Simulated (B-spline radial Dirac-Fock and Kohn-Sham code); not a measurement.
## Fm⁸⁹⁺: scattering cross sections and density moments

System: fermium as Fm⁸⁹⁺, 1s2 2s2 2p6 3s1.

Input of the calculation (task.json; shells as n, l, electrons):

```json
{"items": [{
  "Z": 100,
  "q": 89,
  "cfg": [[1, 0, 2], [2, 0, 2], [2, 1, 6], [3, 0, 1]],
  "A": 257,
  "rrms": 5.8852,
  "do": ["scatter"],
  "s": [0.0, 0.1, 0.12, 0.14, 0.16, 0.19, 0.23, 0.27, 0.33, 0.39, 0.46, 0.55, 0.66, 0.78, 0.93, 1.1, 1.31, 1.56, 1.86, 2.21, 2.64, 3.14, 3.73],
  "pz": [0, 0.1, 0.2, 0.3, 0.4, 0.5, 0.6, 0.8, 1.0, 1.2, 1.4, 1.6, 1.8, 2.0, 2.5, 3.0, 4.0, 5.0, 7.0, 10.0, 15.0, 20.0, 30.0, 40.0, 60.0, 100.0],
  "hv_scatter": [1000, 5000, 8047.8, 10000, 20000, 30000, 500000, 1000000]
}]}
```

Run with: `python xray_run.py task.json out`

Level of theory: Dirac-Fock densities; an atomic code on a B-spline grid.

| Quantity | Value |
| --- | --- |
| Sum of ⟨r⟩ | 0.5198 bohr |
| Sum of ⟨r²⟩ | 0.03893 bohr² |
| Sum of ⟨1/r⟩ | 553.49 per bohr |
| Langevin diamagnetic susceptibility | -0.0308 × 10⁻⁶ cm³/mol |
| Lamb shielding (α²/3)Σ⟨1/r⟩ | 9825 ppm |

Coherent scattering is the Thomson cross section weighted by f₀², without anomalous dispersion; incoherent scattering is Klein-Nishina weighted by S. The Lamb formula is the non-relativistic shielding expression. Electron correlation is left out. A dash stands where the photon energy is too low for the impulse approximation behind that column.

| hν (keV) | coherent (b) | incoherent (b) | incoherent per electron (b) |
| --- | --- | --- | --- |
| 1 | 80.48 | – | – |
| 5 | 80.16 | – | – |
| 8.0478 | 79.62 | – | – |
| 10 | 79.16 | – | – |
| 20 | 75.43 | – | – |
| 30 | 70.05 | – | – |
| 500 | 3.006 | 2.649 | 0.241 |
| 1000 | 0.8653 | 2.144 | 0.195 |

Incoherent scattering overtakes coherent scattering between 500 and 1000 keV.
